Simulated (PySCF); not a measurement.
# Levels of Bh(6+) from EOM-EA-GCCSD

Reference: closed-shell Bh(7+), [Rn] 5f14; one electron is added. Calculated with PySCF 2.14, two-component X2C-1e with screened spin-orbit coupling, dyall-v2z with one added diffuse shell each of s, p, d, f type (27s24p17d13f, 275 functions); frozen [Xe] 4f14 5d10; the 226 highest virtual spinors dropped; of the others 110 kept and the rest restored at second order. No Breit or QED terms. Binding energies in eV.

| level | Koopmans | second order | EOM-CCSD |
| --- | --- | --- | --- |
| 6d3/2 | 73.693 | 74.972 | 74.811 |
| 6d5/2 | 71.307 | 72.305 | 72.181 |
| 7s1/2 | 66.472 | 67.650 | 67.570 |
| 7p1/2 | 56.807 | 57.939 | 57.887 |
| 7p3/2 | 50.715 | 51.479 | 51.443 |
| 6f5/2 | 39.780 | 40.590 | 40.726 |
| 6f7/2 | 39.588 | 40.284 | 40.425 |

Electric-dipole lines between these computed levels:

```tsv
lower	upper	ΔE (eV)	vacuum wavelength (nm)
6d3/2	7p1/2	16.924	73.26
6d3/2	7p3/2	23.368	53.06
6d3/2	6f5/2	34.086	36.37
6d5/2	7p3/2	20.738	59.79
6d5/2	6f5/2	31.455	39.42
6d5/2	6f7/2	31.756	39.04
7s1/2	7p1/2	9.683	128.0
7s1/2	7p3/2	16.127	76.88
```

For comparison, the ionisation energy of Bh(6+) is 74.9 ± 0.5 eV (semi-empirical (NIST evaluation); NIST Atomic Spectra Database, ionization energies).

The highest levels are limited by the diffuse functions of the basis.

Timing: the PySCF run behind this needed 41 s (wall time) on 8 threads of Intel Xeon 6975P-C. The host was shared, so the time is rough. Work shared with other runs, such as the integrals, isn't counted.
